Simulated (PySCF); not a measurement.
Input for PySCF:
```python
from pyscf import gto, scf, dft

mol = gto.M(
    atom='''
C    -0.24174372    0.21438932    0.00455158
O     0.23038029    1.31548410    0.01249130
O    -1.27974546   -0.38217417    0.00729602
C     1.02387385   -0.90543389   -0.01924901
H     1.94922038   -0.34541071   -0.02138327
H     0.88457216   -1.49737251    0.87617804
H     0.86834805   -1.47742881   -0.92490868
''',
    basis='6-31g*',
    spin=1,
    verbose=4,
    symmetry=True,
)

mf = dft.UKS(mol)
mf.xc = 'pbe0'
mf.kernel()
mf.analyze()
```

Problem. What does this run give for the dipole moment, total energy, nuclear repulsion energy?

Solution. 
```
Property                        Result
------------------------  ------------
dipole moment                   2.77 D
total energy              -228.1431 Eh
nuclear repulsion energy   113.2191 Eh
```

These values belong to the state on which the SCF converged, which isn't shown to be the lowest.
